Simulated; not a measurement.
Reactions of `CBC`.

Calculated with an electronic-structure code (gas phase, PBE0-D4/def2-TZVP geometries, no zero-point term in ΔE). CCSD(T)/CBS adds triple-zeta CCSD(T) − MP2 to the extrapolated MP2 energy (def2 sets, frozen cores). This one scheme is used for every species, atoms too. DFT in def2-TZVPP. Open shells (•) are unrestricted, without spin–orbit coupling. Spin–orbit coupling would lower the free atoms: a little for F. Bonds to Br, Ga, Se are less sure, by a few kJ/mol each and by 10 to 20 or more in all where they break to atoms, as the def2 sets lack core-valence functions. Scalar relativity is left out up to krypton. One conformer a species, not always the lowest. Close contacts that the SMILES don't draw, and that count in the energies: Br···B 2.47 Å in `CBCBr`.

```
                                              reaction  PBE0-D4 (kcal/mol)  HF/CBS(def2) (kcal/mol)  ωB97X-V (kcal/mol)  CCSD(T)/CBS(def2) (kcal/mol)
          `CBC` + `[GaH2][SeH]` → `C[Se][GaH2]` + `BC`                15.5                     15.0                15.0                          14.3
                         `CBC` + F• → `[CH2]BC`• + H–F               -37.4                    -21.8               -36.4                         -40.2
             `CBC` + `CC(C)(C)O` → `COC(C)(C)C` + `BC`                25.0                     22.8                23.3                          24.5
           `CBC` + `F[C](F)F`• → `[CH2]BC`• + `FC(F)F`                -9.5                    -13.8               -10.3                         -12.2
                     `CBC` + `CC=O` → `CBC(C)=O` + CH₄                -0.3                      3.0                 0.2                          -0.1
                 `CBC` + `CC(=O)O` → `CBOC(C)=O` + CH₄               -25.4                    -28.6               -26.5                         -27.2
     `CBC` + `[SiH3]C(Cl)Cl` → `CBC([SiH3])Cl` + `CCl`                -5.4                     -5.8                -5.1                          -5.1
                 `CBC` + `NC=[Se]` → `CBNC=[Se]` + CH₄               -27.3                    -26.8               -27.0                         -29.1
           `CBC` + `[SiH3]CCBr` → `CBCBr` + `CC[SiH3]`                -0.1                      2.2                 0.7                          -0.2
`CBC` + `[CH3][GaH][NH2]` → `C[BH][GaH][CH3]` + CH₃NH₂                37.7                     39.8                39.0                          40.2
```

Largest T1 diagnostic: 0.017, for `CBNC=[Se]`.

Wall times of runs on species here (2 to 18 atoms): PBE0-D4/def2-TZVPP single point (26 runs), 0.15 to 6 s each on 2 to 4 threads, plus one NVIDIA H100 GPU for one of the runs; wB97X-V/def2-TZVPP single point (26 runs), 0.4 to 13 s each on 2 to 4 threads, plus one NVIDIA H100 GPU for one of the runs; CCSD(T)/def2-TZVPP single point (26 runs), 0.25 s to 17 min each on 2 to 4 threads, plus one NVIDIA H100 GPU for one of the runs; PBE0-D4/def2-TZVP vibrational analysis (20 runs), 1.2 s to 7.5 min each on 2 to 4 threads. They ran on various AMD EPYC, Arm Neoverse and Intel Xeon processors (where recorded). Some hosts and some GPUs were shared, so the times are rough. The program was a development build.
